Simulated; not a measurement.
The gradient vanishes at this geometry of Ti(OH)4.

```xyz
9

Ti     0.2247    -0.2080    -0.1937
O     -0.4187     0.5363     1.5816
H     -0.0674     1.4207     1.8056
O      2.0066     0.1266    -0.3946
H      2.8002    -0.2731    -0.7752
O     -1.0134     1.4017    -0.3341
H     -1.9423     1.2425    -0.0769
O     -0.5050    -1.7382    -0.8287
H     -1.0847    -2.5083    -0.7839
```
Charge 0, spin multiplicity 3.

Problem. Minimum or saddle, according to PBE/def2-TZVP, unrestricted?

Solution. Minimum. Modes (cm⁻¹): 75, 128, 131, 151, 219, 265, 273, 293, 328, 373, 438, 474, 524, 595, 657, 707, 758, 3659, 3671, 3805, 3816. At this point <S²> = 2.01. The multiplicity was held at 3; other spin states were not compared, and one may lie lower.
